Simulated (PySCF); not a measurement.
Computed structure and properties of [Eu(MeCOO)]2+

System: [Eu(MeCOO)]2+ (singlet in the valence; each metal's 4f electrons, 6 of them, lie in its core potential, out of spins and levels); start: template (Cs). Method: PySCF 2.14.0, RKS B3LYP, Eu lcecp-1-SVP with ECP52, O def2-SVP, C def2-SVP, H def2-SVP; non-relativistic Hamiltonian with scalar-relativistic core potentials where named; density fitting; no spin-orbit coupling.

Input of the relaxation:

```python
mol = gto.M(atom='''
Eu     0.00000     0.00000    -0.81302
O      1.10000     0.00000     1.41528
O     -1.10000     0.00000     1.41528
C      0.00000     0.00000     2.04528
C      0.00000     0.00000     3.55528
H     -1.02770     0.00000     3.91858
H      0.51380    -0.89000     3.91858
H      0.51380     0.89000     3.91858''',
    basis={'Eu': 'lcecp-1-SVP', 'O': 'def2-SVP', 'C': 'def2-SVP', 'H': 'def2-SVP'},
    ecp={'Eu': 'lcecp-1-SVP'},
    charge=2, spin=0)
mf = dft.RKS(mol, xc='B3LYP')
mf.grids.atom_grid = (50, 194)  # f atoms: unpruned, at least (60, 302)
mf = mf.density_fit()  # fitting sets: Eu AutoAux, O def2-universal-JKFIT, C def2-universal-JKFIT, H def2-universal-JKFIT
mf.conv_tol = 1e-08; mf.max_cycle = 55
mf.kernel(dm0)  # dm0: converged density of the start geometry
# quasi-Newton relaxation in Cartesian coordinates to a largest gradient under 0.00045 Eh/bohr, steps kept in the point group
```

Run from Python with OMP_NUM_THREADS=2; the lines above give its settings. Where DIIS fails, smearing, a level shift and second-order steps follow.
It took 50 s on 2 threads of Arm Neoverse V1, on a shared host, from the converged density of the start.

Course of the relaxation:

```tsv
step	energy above end (eV)	largest force component within the symmetry (eV/Å)
0	1.2068	4.355
1	0.5853	3.889
2	0.1254	2.448
3	0.0231	0.893
4	0.0026	0.316
5	0.0001	0.032
6	0.0000	0.021
```

Relaxed geometry (Cs):

```xyz
8

Eu    0.0179    0.0000   -0.5212
O     1.0798    0.0000    1.3390
O    -1.0922    0.0000    1.3168
C    -0.0160    0.0000    2.0561
C    -0.0266    0.0000    3.5167
H    -1.0504    0.0000    3.9109
H     0.5437   -0.8787    3.8777
H     0.5437    0.8787    3.8777
```

```tsv
contact	Å
Eu1–O2 (MeCOO)	2.142
```

On the finer grid (75, 302):

The HOMO is -18.97 eV, the LUMO is -13.34 eV and the dipole about the centre of mass is 2.22 D. The set of Mulliken populations of Eu1 outside the core potential is s 2.14, p 6.10, d 0.84, f 0.06 and the D3(BJ) dispersion energy (not in the energies) is -0.271 eV.

| atom | Mulliken (e) | Löwdin (e) | spin (e) |
| --- | --- | --- | --- |
| Eu1 | 1.86 | 1.71 | 0.00 |
| O2 | -0.34 | -0.13 | 0.00 |
| O3 | -0.33 | -0.13 | 0.00 |
| C4 | 0.32 | 0.25 | 0.00 |
| C5 | 0.06 | -0.02 | 0.00 |
| H6 | 0.13 | 0.09 | 0.00 |
| H7 | 0.15 | 0.12 | 0.00 |
| H8 | 0.15 | 0.12 | 0.00 |

The 4f levels lie in the core potential and are missing. Their spin isn't counted.

On the grid (50, 194), as all that follows. Harmonic modes: a minimum within the noise of the softest modes; lowest 38 cm⁻¹ (negative: unstable), highest 3184 cm⁻¹, zero-point energy 1.351 eV.

Taking off one MeCOO (charge -1, singlet; the rest: singlet) in vacuum, both parts rigid, costs 25.00 eV; the small basis without counterpoise inflates it. Most of it is the attraction of opposite charges; other ways to part are cheaper, and one spin state was tried for the rest.

Rigid scan of MeCOO along the line from its metal, all other atoms held (where the atom bridges, its other bond changes as well):

```
distance to the donors' midpoint (Å)  energy (eV)
                                1.55        1.571
                                1.65        0.620
                                1.75        0.138
                                1.85        0.000
                                1.95        0.109
                                2.05        0.392
                                2.25        1.263
```

One start shape was tried, so this needn't be the lowest isomer.

An lcecp potential fixes the number of 4f electrons, so in runs with it no electron can move into or out of that shell.
